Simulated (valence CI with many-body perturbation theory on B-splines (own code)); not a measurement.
# Questions on At XLV

Calculated by configuration interaction combined with many-body perturbation theory (CI+MBPT): five valence electrons over a frozen Dirac-Fock core [Kr], a basis of 7 s, 7 p, 8 d, 6 f, 4 g, 1 h functions for each j, with the one-electron correlation potential Σ1, the two-electron term Σ2, the three-electron term Σ3, Breit, model QED; selected CI, second order for the rest (own B-spline code, finite nucleus).

No measured spectrum was set against this ion. As an estimate, large intervals hold to a few tenths of a per cent, small ones and those within an open d or f shell to about a per cent. Only levels of the ground parity were solved; by the run's estimate the other parity begins above the list, which can be wrong where configurations are misplaced.

Levels are named by their leading jj configuration (3d3/2^4 stands for four electrons in 3d with j = 3/2), which in mixed levels can hold well under half, so a name can repeat and another be missing.

Rates and lifetimes use the calculated energies. Strong lines usually hold to 10 to 20 %, long lifetimes can be off by a factor of two.

(1) What is the ground level?

(2) How well does LS coupling describe the low levels?

(3) What is the ionisation energy?

Answers

(1) (4d3/2^4 4d5/2) J=5/2, composition 26 % 4d5 2D + 24 % 4d5 4P + 18 % 4d5 2F, g = 1.271.

(2) Among the lowest 20 levels the leading LS term, summed over configurations, holds 49 % on average. For single configurations the figures are 49 % in LS and 98 % in jj coupling. Terms mix most in the J = 5/2 level at 0 cm⁻¹, where the leading one holds 26 %.

(3) 2268 eV; NIST lists 2266 ± 4 eV (theoretical).

Run time: the calculation behind this needed 6.8 min (wall time) on one thread of Intel Xeon Platinum 8259CL (Skylake/Cascade Lake). The host was shared with other jobs.
